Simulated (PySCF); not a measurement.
Zero-point energy (kcal/mol) of eight boron compounds: PBE-D3(BJ) beside B3LYP-D3(BJ), computed with PySCF for isolated molecules in the bases named; differences from unrounded values. The eight are the first of their class met in an unordered collection, after screening for sound electronic states; none was chosen by its value. Each level has its own optimised geometry.

```csv
molecule,basis,B3LYP-D3(BJ),PBE-D3(BJ),difference
"C4H10BN, SMILES CC1CB(N)C1",def2-SVP,87.88,85.70,-2.18
"C5H9B, SMILES C#CB(C)CC",def2-SVP,77.81,75.77,-2.04
"C4H7BO, SMILES C#CCB(C)O",def2-SVP,64.09,62.31,-1.78
"C4H6BF, SMILES CB(C=C=C)F",def2-SVP,56.02,54.54,-1.48
"C2H6BFO2, SMILES C[C@@H](F)B(O)O",def2-SVP,57.97,56.42,-1.56
"C₄H₈BF, SMILES F/C=C\B(C)C",def2-SVP,70.19,68.35,-1.85
"C₃H₆BFO, SMILES B1(CF)CCO1",def2-SVP,58.16,56.53,-1.63
"C3H7BO2, SMILES C[C@@H]1COB1O",def2-SVP,66.72,64.97,-1.76
```

PBE-D3(BJ) lies below B3LYP-D3(BJ) in 8 and above it in 0 of the eight; the mean signed difference is -1.79 and the largest -2.18 kcal/mol.
